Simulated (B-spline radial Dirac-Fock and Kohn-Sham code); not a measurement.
Calculated with a radial finite-basis atomic code, using Dirac-Fock ΔSCF + Breit + QED. The model has no electron correlation.

Question: Identify the element and charge state from the binding energies below (tabulated ground configuration; the least bound level is included).

```
level  binding energy (eV)
3p3/2               7990.1
3d3/2               7249.4
4p3/2               3038.6
4d3/2               2677.6
4f5/2               2104.9
   5s               1805.7
   5d               1317.0
```

Answer: Hs³⁸⁺: Z = 108 with 70 electrons, [Xe] 4f14 5d2.

Question: An atom or ion in its tabulated ground configuration has these computed binding energies (the last is its least bound level). Which is it?

| level | binding energy (eV) |
| --- | --- |
| 1s | 15108.8 |
| 2s | 3202.2 |
| 2p | 3033.6 |

Answer: Br²⁷⁺: Z = 35 with 8 electrons, [He] 2s2 2p4. The hydrogen-like estimate √(E/Ry) = 33.3 for the K level lies 1.7 below Z; the outermost level, at 3033.6 eV, fixes the charge.

Question: An atom or ion in its tabulated ground configuration has these computed binding energies (the last is its least bound level). Which is it?

| level | binding energy (eV) |
| --- | --- |
| 2s | 7309.0 |
| 3s | 1755.7 |
| 3d3/2 | 1176.7 |
| 3d5/2 | 1154.8 |
| 4p1/2 | 427.5 |
| 4p3/2 | 404.3 |
| 4f | 163.2 |

Answer: Nd¹⁰⁺: Z = 60 with 50 electrons, [Kr] 4d10 4f2 5s2.

Question: Identify the element and charge state from the binding energies below (tabulated ground configuration; the least bound level is included).

```
level  binding energy (eV)
   2s               1436.7
2p3/2               1236.6
   3s                203.6
3p1/2                147.0
3d3/2                46.88
3d5/2                46.33
   4p                15.14
```

Answer: Ge⁺: Z = 32 with 31 electrons, [Ar] 3d10 4s2 4p1.

Question: Identify the element and charge state from the binding energies below (tabulated ground configuration; the least bound level is included).

```
level  binding energy (eV)
2p3/2              17112.8
   3s               5748.7
3p3/2               4556.9
3d5/2               3820.2
4f7/2                724.6
   5s                656.5
   5d                426.6
```

Answer: Pa¹⁸⁺: Z = 91 with 73 electrons, [Xe] 4f14 5d5.
